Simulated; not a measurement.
All-electron atom: Hs3+ in [Rn] 5f14 6d2.5 7s1 7p1.5 (fractional occupations, a model configuration).

All-electron calculation, scalar-relativistic Kohn-Sham, PBE, spin-unpolarised, spherical densities, finite nucleus; Fermi nuclear charge, rms radius 5.97 fm (estimated from 0.836 A^(1/3) + 0.57 fm). Program: a radial shooting solver on a logarithmic mesh with Libxc functionals.

Energy parts (hartree):
total: -42522.3008
kinetic: 54612.5169
electron-nucleus: -111686.5831
Hartree: 15186.7069
exchange-correlation: -634.9415

Orbitals (lengths in bohr, moments of r in powers of bohr; <r^-3> diverges for s and p1/2):
| orbital | occ. | eigenvalue (hartree) | <r^-3> | <r^2> | <r> |
|---|---|---|---|---|---|
| 1s | 2 | -6400.394 | - | 0.0001598 | 0.01051 |
| 2s | 2 | -1280.930 | - | 0.002334 | 0.04408 |
| 2p | 6 | -987.3428 | 97440 | 0.002340 | 0.04359 |
| 3s | 2 | -340.6134 | - | 0.01511 | 0.1147 |
| 3p | 6 | -261.8187 | 25240 | 0.01764 | 0.1231 |
| 3d | 10 | -210.1307 | 2337 | 0.01498 | 0.1133 |
| 4s | 2 | -96.06710 | - | 0.06771 | 0.2449 |
| 4p | 6 | -70.52540 | 7201 | 0.08395 | 0.2720 |
| 4d | 10 | -50.83438 | 625.6 | 0.09054 | 0.2808 |
| 4f | 14 | -31.99176 | 146.4 | 0.08286 | 0.2679 |
| 5s | 2 | -24.86202 | - | 0.2657 | 0.4875 |
| 5p | 6 | -16.46696 | 1989 | 0.3520 | 0.5601 |
| 5d | 10 | -9.44024 | 149.9 | 0.4594 | 0.6367 |
| 5f | 14 | -2.99269 | 23.52 | 0.7438 | 0.7968 |
| 6s | 2 | -5.25197 | - | 1.159 | 1.020 |
| 6p | 6 | -3.10261 | 369.4 | 1.793 | 1.267 |
| 6d | 2.5 | -1.41875 | 17.40 | 3.452 | 1.746 |
| 7s | 1 | -1.34717 | - | 5.933 | 2.312 |
| 7p | 1.5 | -0.89336 | 61.82 | 9.819 | 2.974 |

The highest occupied level is 7p at -24.310 eV. The density falls to 0.001 e/bohr^3 at r = 4.30 bohr. The electron density at the nucleus is 2.821e+07 e/bohr^3 (large components only). Summed over all electrons, <r^2> = 63.03 bohr^2, which gives a Langevin (diamagnetic) susceptibility term of -49.9 x 10^-6 cm^3/mol.

Cost: the run behind this took 0.22 s of wall time on one thread (processor not recorded).
